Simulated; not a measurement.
Results of a calculation; reference values are marked as such.
The cadmium ion Cd2+, 46 electrons, occupied as [Ar] 3d10 4s1 4p6 4d10 5s1 (not the ground configuration).

Level of theory: scalar-relativistic Kohn-Sham, PBE, spin-polarised, spherical densities, finite nucleus; open shells are filled with parallel spins first (spin-orbit coupling, left out, can overturn this in heavy ions); Fermi nuclear charge, rms radius 4.6087 fm (a radial shooting solver on a logarithmic mesh with Libxc functionals).

Energy parts (Ry):
part                        energy
total                 -11179.36615
kinetic                11632.20049
electron-nucleus      -26942.19805
Hartree                 4437.34683
exchange-correlation    -306.71542

Orbitals (lengths in bohr, moments of r in powers of bohr; r(max) is where P^2 peaks):
orbital  occ.  eigenvalue (Ry)     <r^2>   r(max)
1s up       1        -1951.689  0.001250  0.01968
1s down     1        -1951.663  0.001250  0.01968
2s up       1        -291.5200   0.02043   0.1112
2s down     1        -291.5005   0.02043   0.1112
2p up       3        -261.8049   0.01611  0.08898
2p down     3        -261.7852   0.01611  0.08898
3s up       1        -56.02551    0.1468   0.3238
3s down     1        -55.99816    0.1467   0.3239
3p up       3        -46.27508    0.1480   0.3171
3p down     3        -46.24654    0.1479   0.3171
3d up       5        -31.01159    0.1332   0.2658
3d down     5        -30.98281    0.1331   0.2658
4s up       1         -9.75136    0.8609   0.7925
4s down     0         -9.64720    0.8640   0.7934
4p up       3         -6.85577     1.026   0.8405
4p down     3         -6.75990     1.031   0.8421
4d up       5         -2.68034     1.699   0.9601
4d down     5         -2.59854     1.706   0.9641
5s up       1         -1.74870     6.337    2.083
5s down     0         -1.66808     6.348    2.086
5p up       0         -1.21263     9.264    2.478
5p down     0         -1.13221     9.280    2.496

The highest occupied level is 5s up at -23.792 eV. The configuration is held as typed, so some empty levels lie below it. The electron density at the nucleus is 1.634e+05 e/bohr^3 (large components only). The density falls to 0.001 e/bohr^3 at r = 3.60 bohr. The spin density at the nucleus is 340.0 e/bohr^3 (1s 1.4, 2s 0.5, 3s 0.1, 4s 301.8, 5s 36.3). Spin moment in Bohr magnetons: 2.

The run behind this took 0.32 s on one thread (processor not recorded).
